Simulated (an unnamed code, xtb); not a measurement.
Breaking the Al1–H2 bond in CH6AlN (SMILES C[NH][AlH2]) (multiplicity 1 held, fragments rigid). Energies count from the point at 1.578 Å.
Geometry at that point (charge 0, multiplicity 1):
```xyz
9

Al    -0.096     0.212     1.211
H     -1.280     0.733     2.113
H      1.340    -0.176     1.739
N     -0.401     0.052    -0.527
C      0.504    -0.400    -1.575
H     -1.311     0.293    -0.895
H      0.674     0.371    -2.334
H      0.131    -1.295    -2.085
H      1.473    -0.651    -1.141
```

R- and RO- levels are restricted; in cc, def2 and unpolarised 6-31G sets they are followed outwards from rest. Unrestricted levels (U-) break spin symmetry where that is lower. Active spaces are followed from a long bond inwards. Curves can end on different states.

Cores are frozen in the correlated methods.

Run with the unnamed code with Gaussian orbitals; xtb for the GFN methods. Each number belongs to the level named beside it. The GFN methods have no spin term and hold the electronic entropy of 300 K.

```json
[
 {"level": "GFN2-xTB", "energy at R = 5.048 Å (kcal/mol)": "106.04"},
 {"level": "R-HF/cc-pV(D+d)Z", "energy at R = 5.048 Å (kcal/mol)": "157.49"},
 {"level": "U-HF/cc-pV(D+d)Z", "energy at R = 5.048 Å (kcal/mol)": "69.01"},
 {"level": "R-MP2/cc-pV(D+d)Z", "energy at R = 5.048 Å (kcal/mol)": "?"},
 {"level": "U-MP2/cc-pV(D+d)Z", "energy at R = 5.048 Å (kcal/mol)": "82.15"},
 {"level": "R-CCSD(T)/cc-pV(D+d)Z", "energy at R = 5.048 Å (kcal/mol)": "77.26"},
 {"level": "U-CCSD(T)/cc-pV(D+d)Z", "energy at R = 5.048 Å (kcal/mol)": "85.54"},
 {"level": "SC-NEVPT2 on CASSCF(2,2)/cc-pV(D+d)Z", "energy at R = 5.048 Å (kcal/mol)": "81.87"},
 {"level": "FIC-MRCISD+Q on CASSCF(2,2)/cc-pV(D+d)Z", "energy at R = 5.048 Å (kcal/mol)": "85.73"}
]
```

The R-CCSD(T) value lies below the U-CCSD(T) and FIC-MRCISD+Q ones because coupled cluster on a closed-shell reference breaks down on a bond stretched this far; it is a failure of the method, not the bond's true energy.

Task: Some entries are withheld; supply them.

Result: 
- R-MP2/cc-pV(D+d)Z, energy at R = 5.048 Å (kcal/mol): 118.02

Doubts at one or more of the structures used: a restricted determinant that unrestricted orbitals would lower (R-HF/cc-pV(D+d)Z, R-MP2/cc-pV(D+d)Z, R-CCSD(T)/cc-pV(D+d)Z); a spin-contaminated determinant (U-HF/cc-pV(D+d)Z, U-MP2/cc-pV(D+d)Z, U-CCSD(T)/cc-pV(D+d)Z); other coupled-cluster roots lie near (R-CCSD(T)/cc-pV(D+d)Z); T1 above 0.05 (R-CCSD(T)/cc-pV(D+d)Z).
